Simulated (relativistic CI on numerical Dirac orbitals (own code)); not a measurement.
Level scheme of Fm LXII

Method of calculation: Dirac-Coulomb-Breit CI, KLI orbitals optimised for each configuration, model QED (radiative potential, 1s self-energy scaled to tabulated hydrogen-like ionisation energies), unscaled Slater integrals (own radial code, finite nucleus).

CI space (outside the closed core [Ar] 3d10): 4s2.4p6.4d3, 4s2.4p6.4d2.4f, 4s2.4p5.4d4, 4s.4p6.4d4, 4s.4p6.4d3.4f, 4s2.4p6.4d.4f.5s, 4s2.4p6.4d2.5s, 4s2.4p6.4d2.5p, 4s2.4p6.4d2.5d, 4s2.4p5.4d3.5s, 4s2.4p6.4d.4f2, 4s2.4p6.4f3, 4s.4p6.4d.4f3, 4s2.4p6.4f2.5s, 4s2.4p6.4f2.5p, 4s2.4p6.4d.5s2, 4s2.4p6.4f.5s2, 4s.4p6.4d.4f.5s2, 4s2.4p6.5s2.5p. Double excitations out of closed p, d and f shells are left out; levels of such configurations are missing from the list, as are those of other unlisted configurations, and high levels can miss mixing partners. These lack a partner that the ground configuration has and come out too high: 4s2.4p6.4d2.5d, 4s2.4p5.4d3.5s.

The lowest level is 4s2.4p6.4d3 2D_3/2, with 43 % of that term; Hund's rules for 4s2.4p6.4d3 give 4F with J = 3/2, of which the calculation keeps J, while another term leads.

```csv
No.,Configuration,Term,J,E (cm⁻¹),%,Landé g,Lifetime (s)
1,4s2.4p6.4d3,2D,3/2,0,43,0.757,
2,4s2.4p6.4d3,4F,5/2,684850,78,1.060,1.46e-07
3,4s2.4p6.4d3,4P,3/2,711023,38,1.150,1.89e-07
4,4s2.4p6.4d3,4P,1/2,738905,55,1.770,5.08e-07
5,4s2.4p6.4d3,2H,9/2,739062,50,1.022,
6,4s2.4p6.4d3,2G,7/2,740537,51,1.028,8.99e-05
7,4s2.4p6.4d3,2D,5/2,859950,52,1.199,2.30e-06
8,4s2.4p6.4d3,4F,7/2,1412381,73,1.139,8.76e-08
9,4s2.4p6.4d3,4F,9/2,1441101,47,1.127,1.48e-07
10,4s2.4p6.4d3,4P,3/2,1458351,40,1.090,8.11e-08
11,4s2.4p6.4d3,2P,1/2,1474289,55,1.548,1.19e-07
12,4s2.4p6.4d3,4P,5/2,1475779,48,1.334,1.38e-07
13,4s2.4p6.4d3,2H,11/2,1489929,100,1.081,3.92e-07
14,4s2.4p6.4d3,2F,7/2,1528269,74,1.073,3.09e-07
15,4s2.4p6.4d3,2F,5/2,1529186,46,1.070,2.37e-07
16,4s2.4p6.4d3,2D,3/2,1628220,85,0.848,1.88e-07
17,4s2.4p5.4d4,4P°,3/2,2112803,20,1.388,3.53e-11
18,4s2.4p6.4d3,2G,9/2,2167558,47,1.175,7.84e-08
19,4s2.4p6.4d3,2P,3/2,2229057,46,1.171,7.61e-08
20,4s2.4p6.4d3,2D,5/2,2277395,57,1.176,6.95e-08
21,4s2.4p5.4d4,4D°,5/2,2753314,29,1.460,3.80e-11
22,4s2.4p5.4d4,4P°,1/2,2799741,27,1.696,2.21e-11
23,4s2.4p5.4d4,2F°,7/2,2807358,24,1.214,4.27e-11
24,4s2.4p5.4d4,2D°,3/2,2807406,26,1.293,4.37e-11
25,4s2.4p5.4d4,4F°,9/2,2809833,27,1.180,4.64e-11
26,4s2.4p5.4d4,2H°,11/2,2837264,30,1.135,9.41e-11
27,4s2.4p5.4d4,2G°,7/2,2849872,21,1.097,2.84e-11
28,4s2.4p5.4d4,2F°,5/2,2875469,23,1.037,2.71e-11
29,4s2.4p5.4d4,4D°,3/2,2902184,21,1.377,2.66e-11
30,4s2.4p5.4d4,4D°,5/2,2915876,22,1.208,1.82e-11
```

Energies count from the lowest computed level; ° marks odd parity; lifetimes are radiative, by E1, M1, E2, M2, E3 decay to levels of this space only; some are left blank where a channel outside the calculation adds to the decay or the decay crosses a small, uncertain gap.

The mean weight of the leading LS term, summed over parents, in these 30 levels is 45 %, and that of the leading jj configuration (from the same eigenvectors) 99 %, so jj coupling describes them better and the LS labels are nominal.

At this charge energies of transitions that change n are usually good to better than 1 %, and those within a shell (Δn = 0) to a few per cent.

LS names give the leading component of a level, which can be under half, so a name can repeat, a term be missing and a line seem to break the LS rules.

The calculation behind this took 2.5 s (wall time) on one thread of Arm Neoverse N1. The host was shared, so the time is rough.
